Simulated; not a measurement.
Reaction (ligand exchange at the Sb–C bond): `CC[CH2][SbH2]` + silanol → `[SiH3][O][SbH2]` + propane

Program: an electronic-structure code. Geometries: PBE0-D4/def2-TZVP. ΔE: electronic, gas phase. CBS: MP2 limit from def2 TZ/QZ plus the TZ coupled-cluster correction, frozen cores. DFT in def2-TZVPP. Elements past krypton have def2 core potentials. For Sb outer-core shells are correlated without core-valence functions, which leaves a few kJ/mol of doubt a bond. One conformer a species, not always the lowest.

| level | ΔE (kcal/mol) |
| --- | --- |
| r2SCAN-D4 | -8.6 |
| ωB97X-V | -9.2 |
| ωB97M-V | -8.3 |
| B2PLYP | -9.2 |
| PBE0 | -7.4 |
| SCS-MP2/def2-TZVPP | -7.7 |
| SCS-MP2/def2-QZVPP | -8.3 |
| MP2/CBS(def2) | -6.2 |

Question: What does CCSD(T)/CBS give? (Estimate.)

Answer: The calculation gave: -7.3 kcal/mol. The listed levels differ from it by -1.3, -1.9, -1.0, -1.9, -0.1, -0.4, -1.0, 1.1 kcal/mol.

Largest T1 diagnostic among the species: 0.014.

In def2-TZVPP, CCSD(T) changes the Hartree–Fock value by +5.5 kcal/mol (the triples alone add +0.6 kcal/mol) and MP2 changes it by +6.6 kcal/mol. The D4 term adds +0.7 kcal/mol with B3LYP and +0.4 kcal/mol with PBE0; it sums over pairs of atoms, weighted by their polarisabilities, and B3LYP, whose exchange is more repulsive, gets the larger term.

B3LYP here is the variant with VWN-RPA as its local correlation; programs differ in this.

CCSD(T)/CBS has its own doubt, a few kJ/mol and more with outer-core shells, so smaller differences from it don't rank the levels.

Wall-clock times of runs on species here (6 to 13 atoms): PBE0-D4/def2-TZVPP single point (4 runs), 1 to 4 s each on 2 to 4 threads; PBE0-D4/def2-TZVP vibrational analysis (3 runs), 22 s to 1.7 min each on 2 threads. They ran on Arm Neoverse V2 or Intel Xeon Platinum 8259CL (where recorded). Some hosts were shared with other jobs. The program was a development build.
